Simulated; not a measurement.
Program: an electronic-structure code.

Input:

```yaml
crystal:
  lattice:
    - [0.0, 5.43, 5.43]
    - [5.43, 0.0, 5.43]
    - [5.43, 5.43, 0.0]
  atoms:
    - { symbol: Si, position: [0.00060409, -0.00229079, 0.00057914] }
    - { symbol: Si, position: [0.12279601, 0.12712256, 0.12276879] }
    - { symbol: Si, position: [-0.00718634, 0.00244569, 0.50209544] }
    - { symbol: Si, position: [0.12277654, 0.12711446, 0.62678296] }
    - { symbol: Si, position: [0.00060663, 0.50091713, 0.00058179] }
    - { symbol: Si, position: [0.12481056, 0.62510812, 0.12478716] }
    - { symbol: Si, position: [0.00059614, 0.50091086, 0.49738891] }
    - { symbol: Si, position: [0.12278229, 0.6231225, 0.62678673] }
    - { symbol: Si, position: [0.50212242, 0.00244656, -0.00721494] }
    - { symbol: Si, position: [0.62680797, 0.12711507, 0.12275018] }
    - { symbol: Si, position: [0.50209603, 0.00242289, 0.5020699] }
    - { symbol: Si, position: [0.62476541, 0.1251327, 0.62473664] }
    - { symbol: Si, position: [0.4974123, 0.50091142, 0.00057175] }
    - { symbol: Si, position: [0.62681161, 0.62312341, 0.12275605] }
    - { symbol: Si, position: [0.50210661, 0.49317939, 0.50208054] }
    - { symbol: Si, position: [0.62679842, 0.62310885, 0.62677403] }
    - { symbol: Li, position: [0.3747507, 0.87514007, 0.37472043] }
total_charge: 1
basis:
  ecutwfc: 500.0
kpoints:
  mp_grid: { grid: [2, 2, 2] }
hamiltonian:
  xc: r2scan
scf:
  occupations: { method: gaussian, width: 0.05 }
  lower_state_search: "off"
  max_iter: 61
neb:
  images: 5
  f_tol: 0.03
  initial_path: linear
  max_iterations: 8
  final_atoms:
    - { symbol: Si, position: [0.00079838, 6.219e-05, -0.00056104] }
    - { symbol: Si, position: [0.12289951, 0.12279026, 0.12268373] }
    - { symbol: Si, position: [-0.00175485, -0.00187971, 0.50176272] }
    - { symbol: Si, position: [0.12297871, 0.12286636, 0.63135043] }
    - { symbol: Si, position: [-0.00183439, 0.5020127, -0.00204475] }
    - { symbol: Si, position: [0.1227867, 0.63200862, 0.12258013] }
    - { symbol: Si, position: [-0.0018017, 0.50201745, 0.50176232] }
    - { symbol: Si, position: [0.12747325, 0.62426403, 0.62409797] }
    - { symbol: Si, position: [0.50231203, -0.00205744, -0.00214131] }
    - { symbol: Si, position: [0.63278578, 0.12245225, 0.1223611] }
    - { symbol: Si, position: [0.5023175, -0.00202574, 0.50178464] }
    - { symbol: Si, position: [0.62440594, 0.12750099, 0.62401409] }
    - { symbol: Si, position: [0.50230863, 0.50202829, -0.00218502] }
    - { symbol: Si, position: [0.62434093, 0.62411365, 0.12752687] }
    - { symbol: Si, position: [0.49999251, 0.49999845, 0.50000635] }
    - { symbol: Si, position: [0.62436701, 0.62413859, 0.62397874] }
    - { symbol: Li, position: [0.252167, 1.25008418, 0.24856684] }
  order_check: false
  spring: -5.0
```

Launched with:

```bash
$ dft run input.yaml --threads 2 --pin off --max-ram 5120MiB --backend cpu --events-out ev --progress --plain --runs-dir out
```

Problem. Does this input run?

Solution. The program refused the input.

```
Error: invalid value for `neb.spring`: must be finite and > 0; got -5 eV/Å²
```

The r2SCAN path search behind this (17 atoms in its input) lasted 0.06 s of wall time on 2 threads of AMD EPYC 7R43 (Zen 3). The host was shared, so the time is rough. The program was a development build.
